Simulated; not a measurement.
An input meant for Si(NCO)H3 (CH3NOSi) (charge 0, singlet).

```yaml
crystal:
  periodic: [false, false, false]
  atoms:
    - {symbol: Si, position_ang: [-0.002800, 0.000276, -0.722089]}
    - {symbol: N, position_ang: [-0.011308, 0.024492, 0.470768]}
    - {symbol: C, position_ang: [0.002215, 0.003492, 1.119551]}
    - {symbol: O, position_ang: [0.013777, -0.011330, 1.821209]}
    - {symbol: H, position_ang: [0.979109, -0.003951, -0.903458]}
    - {symbol: H, position_ang: [-0.421273, 0.721632, -0.924120]}
    - {symbol: H, position_ang: [-0.419901, -0.732726, -0.897758]}
basis:
  gaussian: {orbitals: def2-TZVP}
hamiltonian: {xc: {name: RPBE}, dispersion: d4}
scf: {omitted_lower_state_checks: [starts]}
```

```sh
$ dft run in.yaml --threads 4 --pin off --events-out ev --progress --plain --max-ram 3916MiB
```

Output, abridged:

```
Functional definition: RPBE
870 factors; their error is unknown
mean field evaluation 1: about -12322.0573 eV, gradient 1.8e2 eV
mean field evaluation 2: about -12001.0717 eV, gradient 3.4e2 eV
mean field evaluation 4: about -12363.2347 eV, gradient 2.2e1 eV
mean field evaluation 8: about -12364.3241 eV, gradient 1.3e-1 eV
mean field evaluation 16: about -12364.3107 eV, gradient 7.2e-5 eV
mean field -12364.31067308 eV, -454.3800364050 hartree, gradient 7.2e-5 eV, S^2 0.000000; 0 other end points of the search recorded, 0 dependent functions left out
reference -12364.31070947 eV, -454.3800377422 hartree; 19, 19 occupied and 129, 129 virtual orbitals, 870 factors
Total energy: -12364.90796178 eV, -454.4019863597 hartree
Checks for a lower state left out: starts
```

In this input the geometry is squeezed to about two thirds of its size. The run converged. The result belongs to that input, not to the species as meant.

The calculation behind this (7 atoms in its input) took 0.9 s (wall time) on 4 threads of Arm Neoverse V1. The host was shared with other jobs. The program was a development build.
